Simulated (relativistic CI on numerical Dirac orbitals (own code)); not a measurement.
What each ingredient does to the levels of Rg⁴⁹⁺

Base calculation: Dirac-Coulomb-Breit CI, KLI orbitals optimised for each configuration, model QED (radiative potential, 1s self-energy scaled to tabulated hydrogen-like ionisation energies up to Z = 110 and extrapolated), unscaled Slater integrals.

Configuration list (outside the closed core [Kr]): 4d10.4f14.5s2, 4d10.4f14.5s.5p, 4d10.4f14.5s.5d, 4d10.4f14.5s.5f, 4d10.4f14.5s.5g, 4d10.4f14.5p.5d, 4d10.4f13.5s2.5p, 4d10.4f14.5s.6s, 4d10.4f13.5s2.5d, 4d10.4f14.5p.5g, 4d10.4f14.5d.5f, 4d10.4f14.5s.6p, 4d10.4f13.5s2.5f, 4d9.4f14.5s2.5p, 4d10.4f14.5s.6d, 4d10.4f13.5s2.6s, 4d10.4f14.5p2, 4d10.4f13.5p3, 4d10.4f14.5d2, 4d10.4f13.5p.5d2, 4d10.4f14.5f2, 4d10.4f13.5p.5f2, 4d10.4f14.5p.5f, 4d10.4f13.5p2.5f, 4d10.4f14.5g2, 4d10.4f13.5p.5g2, 4d10.4f14.5d.5g, 4d10.4f13.5p.5d.5g. Double excitations out of closed p, d and f shells are left out; levels of such configurations are missing from the list, as are those of other unlisted configurations, and high levels can miss mixing partners. These lack a partner that the ground configuration has and come out too high: 4d10.4f13.5s2.5d, 4d9.4f14.5s2.5p, 4d10.4f13.5s2.6s, 4d10.4f13.5s2.5f.

Variants: (1) configuration mixing switched off. Shifts of the energy above 4d10.4f14.5s2 1S_0, in eV, for the lowest level and the first level of each name with at least 55 % of one term (blank where a level changes its place among those of its configuration and J or its character, or is not in the variant):

| Level | Base | Δ(1) |
| --- | --- | --- |
| 4d10.4f14.5s2 1S_0 | 0.000 | 0.000 |
| 4d10.4f14.5s.5p 3P°_0 | 99.628 | -1.089 |
| 4d10.4f14.5s.5p 3P°_1 | 107.469 | -0.780 |
| 4d10.4f14.5p2 3P_0 | 223.539 | -0.625 |
| 4d10.4f14.5s.5p 3P°_2 | 361.535 | -1.029 |
| 4d10.4f14.5s.5p 1P°_1 | 375.240 | -0.310 |
| 4d10.4f13.5s2.5p 3D_3 | 477.482 | -0.802 |
| 4d10.4f14.5p2 3P_1 | 477.718 | -0.092 |
| 4d10.4f14.5p2 1D_2 | 479.381 | +2.056 |
| 4d10.4f13.5s2.5p 3G_3 | 512.929 | -0.798 |
| 4d10.4f14.5s.5d 3D_1 | 533.623 | -0.306 |
| 4d10.4f14.5s.5d 3D_2 | 537.459 | -0.688 |
| 4d10.4f14.5s.5d 3D_3 | 578.237 | -0.222 |
| 4d10.4f14.5s.5d 1D_2 | 584.723 | -0.730 |
| 4d10.4f14.5p.5d 3F°_2 | 640.142 | -0.954 |
| 4d10.4f13.5s2.5p 3G_5 | 739.429 | -0.219 |
| 4d10.4f14.5p2 3P_2 | 740.063 | -0.320 |
| 4d10.4f13.5s2.5p 3F_4 | 743.841 | -0.244 |
| 4d10.4f14.5p2 1S_0 | 747.717 | +0.644 |
| 4d10.4f13.5s2.5p 3D_1 | 773.343 | -0.246 |
| 4d10.4f14.5s.5f 3F°_2 | 784.319 | -1.305 |
| 4d10.4f14.5s.5f 3F°_3 | 784.986 | -0.173 |

At this charge energies of transitions that change n are usually good to better than 1 %, and those within a shell (Δn = 0) to a few per cent.

Ionisation energy from the two ground configurations alone: base 2420.52 eV.

LS names give the leading component of a level, which can be under half, so a name can repeat, a term be missing and a line seem to break the LS rules.

Cost: of two timed runs behind this, the shorter took 8.1 s of wall time and the longer 8.4 s, on one thread of Intel Xeon Platinum 8488C (Sapphire Rapids). The hosts were shared with other jobs, which can slow a run.
